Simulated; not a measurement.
Reactions of `CC[SiH2][GaH2]`.

Calculated with an electronic-structure code (gas phase, PBE0-D4/def2-TZVP geometries, no zero-point term in ΔE). CCSD(T)/CBS adds triple-zeta CCSD(T) − MP2 to the extrapolated MP2 energy (def2 sets, frozen cores). This one scheme is used for every species. DFT in def2-TZVPP. For Ga, Ge, Se outer-core shells are correlated without core-valence functions, which leaves a few kJ/mol of doubt a bond. Scalar relativity is left out up to krypton. One conformer a species, not always the lowest.

```csv
reaction,CCSD/CBS(def2) (kJ/mol),HF/CBS(def2) (kJ/mol),PBE0-D4 (kJ/mol)
`CC[SiH2][GaH2]` + BH₃ → `B[SiH2]CC` + `[GaH3]`,37,29,35
`CC[SiH2][GaH2]` + `C[SiH2]S[SiH](Cl)Cl` → `C[SiH2]S[SiH2][GaH2]` + `CC[SiH](Cl)Cl`,-15,-10,-14
`CC[SiH2][GaH2]` + `BCB` → `BC[SiH2]CC` + `[BH2][GaH2]`,27,31,34
`CC[SiH2][GaH2]` + H₂Se → `[GaH2][SeH]` + `CC[SiH3]`,-107,-121,-100
`CC[SiH2][GaH2]` + `CS[SiH2]CF` → `CC[SiH2]SC` + `FC[SiH2][GaH2]`,-5,2,-6
`CC[SiH2][GaH2]` + `C[BH][GeH2][SiH3]` → `CB[SiH2]CC` + `[SiH3][GeH2][GaH2]`,-9,-16,-9
`CC[SiH2][GaH2]` + `N#CO` → `N#C[O][GaH2]` + `CC[SiH3]`,-92,-119,-80
`CC[SiH2][GaH2]` → `[CH3][Ga]([CH3])[SiH3]`,-46,-31,-39
`CC[SiH2][GaH2]` + H₂O → `CC[SiH2]O` + `[GaH3]`,-73,-104,-61
`CC[SiH2][GaH2]` + `BCC[SiH3]` → `B[SiH2]CC` + `[SiH3]C[CH2][GaH2]`,49,61,54
```

Question: Give the CCSD(T)/CBS values in the same order. (Estimate.)

Answer: the program gave: 38, -16, 27, -106, -7, -8, -91, -47, -70, 48 kJ/mol.

Largest T1 diagnostic: 0.015, for `N#C[O][GaH2]`.

Wall-clock times of runs on species here (3 to 16 atoms): PBE0-D4/def2-TZVPP single point (26 runs), 0.2 to 13 s each on 2 to 4 threads, plus one NVIDIA H100 GPU for 3 of the runs; PBE0-D4/def2-TZVP vibrational analysis (19 runs), 0.8 s to 3.9 min each on 2 to 4 threads, plus one NVIDIA H100 GPU for 2 of the runs. They ran on various AMD EPYC, Arm Neoverse and Intel Xeon processors (where recorded). Some hosts and some GPUs were shared, and the program was a development build.
